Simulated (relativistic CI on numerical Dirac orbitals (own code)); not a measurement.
## Forbidden transitions in Bh103+

Method of calculation: Dirac-Coulomb-Breit CI, separate exchange-only KLI orbitals for each configuration, QED by a radiative potential, unscaled Slater integrals (own radial code, finite nucleus).

Configurations in the expansion (outside the closed core 1s2): 2s2, 2s 2p, 2p2, 2p 3s, 2p 3p, 2s 3s, 2s 3p, 2s 3d, 2s 4s, 2s 4p, 2s 4d, 2s 4f, 3s2, 3s 3p, 3p2. Levels of other configurations are missing.

```csv
λ vac (nm),Lower,Upper,Type,A (s⁻¹),E lower (10³ cm⁻¹),E upper (10³ cm⁻¹)
0.03257,2s 2p 3P°_1 [3],2s 4f 3F°_3 [41],E2,5.19e+13,2883,309888
0.03281,2s 2p 3P°_1 [3],2s 4p 3P°_2 [35],E2,6.53e+12,2883,307659
0.03974,2s2 1S_0 [1],2s 3d 1D_2 [26],E2,1.93e+14,0,251620
0.04102,2s 2p 3P°_0 [2],2s 3p 3P°_2 [19],E2,7.15e+12,2558,246364
0.04107,2s 2p 3P°_1 [3],2s 3p 3P°_2 [19],E2,1.09e+13,2883,246364
0.04237,2s 2p 3P°_2 [5],2s 4f 3F°_4 [43],E2,6.86e+13,74827,310821
0.04260,2s 2p 1P°_1 [6],2s 4f 1F°_3 [44],E2,5.81e+13,76091,310841
0.05830,2s 2p 3P°_2 [5],2s 3p 3P°_2 [19],E2,1.06e+13,74827,246364
0.05873,2s 2p 1P°_1 [6],2s 3p 3P°_2 [19],E2,4.40e+12,76091,246364
0.06663,2s 2p 3P°_2 [5],2s 3p 3P°_0 [14],E2,2.55e+13,74827,224905
0.06720,2s 2p 1P°_1 [6],2s 3p 3P°_0 [14],M1,3.43e+12,76091,224905
0.13900,2s 2p 3P°_1 [3],2s 2p 3P°_2 [5],E2,8.27e+10,2883,74827
0.13900,2s 2p 3P°_1 [3],2s 2p 3P°_2 [5],M1,2.80e+12,2883,74827
```

Terms are leading LS components. Brackets give the number of a level in order of energy, since labels repeat. The list gives strong lines, with weight on those to low levels, among the lowest 48 of 58 levels, so that lines to higher ones, which can be the strongest, are missing. Levels whose partners in the same complex of configurations lie outside the list can be far off, and so can their lines. Rates are taken at the computed energies, electric ones in the length gauge.

At this charge energies of transitions that change n are usually good to better than 1 %, and those within a shell (Δn = 0) to a few per cent.

LS names give the leading component of a level, which can be under half, so a name can repeat, a term be missing and a line seem to break the LS rules.

Timing: the calculation behind this took 1.1 s of wall time on one thread (processor not recorded).
